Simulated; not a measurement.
`N#CB(F)F` + `C=N` → `C=NB(F)F` + `C#N`  (ligand exchange at a B–C bond)

Program: an electronic-structure code. Geometries: PBE0-D4/def2-TZVP. ΔE: electronic, gas phase. CBS: MP2 limit from def2 TZ/QZ plus the TZ coupled-cluster correction, frozen cores. This one scheme is used for every species. Functionals use def2-TZVPP. B3LYP here is the variant with VWN-RPA as its local correlation; programs differ in this. HSE06 is defined as in plane-wave codes. Each species was taken in one conformer, which may not be the lowest.

`N#CB(F)F`:

Cartesian coordinates in Å:
```
N 2.106 0.031 0.004
C 0.957 0.014 0.002
B -0.587 -0.009 -0.001
F -1.224 -0.850 -0.770
F -1.252 0.813 0.766
```

`C=N`:

Cartesian coordinates in Å:
```
C 0.369 0.115 -0.050
N -0.555 -0.740 -0.110
H 0.250 1.142 0.315
H 1.370 -0.166 -0.383
H -1.435 -0.351 0.228
```

`C=NB(F)F`:

Z-matrix (Å, degrees):
```
C
N 1 1.246
H 1 1.097 2 123.4
H 1 1.094 2 120.5 3 -180.0
B 2 1.401 1 142.5 3 -0.0
F 5 1.325 2 121.0 1 93.0
F 5 1.325 2 121.0 1 -93.0
```

`C#N`:

```xyz
3

C    -0.022   -0.003    0.012
N     0.975    0.138   -0.534
H    -0.952   -0.135    0.522
```

```json
{"level": "PBE-D4", "ΔE (eV)": "-0.38"}
{"level": "revPBE-D4", "ΔE (eV)": "-0.37"}
{"level": "PBE0-D4", "ΔE (eV)": "-0.40"}
{"level": "B3LYP-D4", "ΔE (eV)": "-0.42"}
{"level": "HSE06-D4", "ΔE (eV)": "-0.40"}
{"level": "ωB97X-V", "ΔE (eV)": "-0.38"}
{"level": "r2SCAN0", "ΔE (eV)": "-0.42"}
{"level": "CCSD/def2-SVP", "ΔE (eV)": "-0.40"}
```

Q: What does CCSD(T)/CBS give? (Best estimate.)

A: Computed: -0.36 eV. The listed levels differ from it by -0.02, -0.01, -0.04, -0.06, -0.04, -0.02, -0.06, -0.04 eV.

Largest T1 diagnostic among the species: 0.014.

From BLYP to BHLYP (50 % exact exchange), in def2-TZVPP and without D4, ΔE moves by −0.05 eV. In def2-TZVPP, CCSD(T) changes the Hartree–Fock value by +0.07 eV (the triples alone add +0.01 eV) and MP2 changes it by +0.06 eV.

CCSD(T)/CBS has its own doubt, a few kJ/mol and more with outer-core shells, so smaller differences from it don't rank the levels.

Wall-clock times of runs on species here (3 to 7 atoms): PBE0-D4/def2-TZVPP single point (4 runs), 0.3 to 2.1 s each; revPBE-D4/def2-TZVPP single point (4 runs), 0.25 to 1.6 s each; PBE-D4/def2-TZVPP single point (4 runs), 0.35 to 1.9 s each; HSE06-D4/def2-TZVPP single point, 1.1 s; CCSD(T)/def2-TZVPP single point (4 runs), 0.6 to 71 s each; PBE0-D4/def2-TZVP vibrational analysis (4 runs), 3.6 to 74 s each. They ran on 2 threads of Arm Neoverse V2 (where recorded). Some hosts were shared with other jobs. The program was a development build.
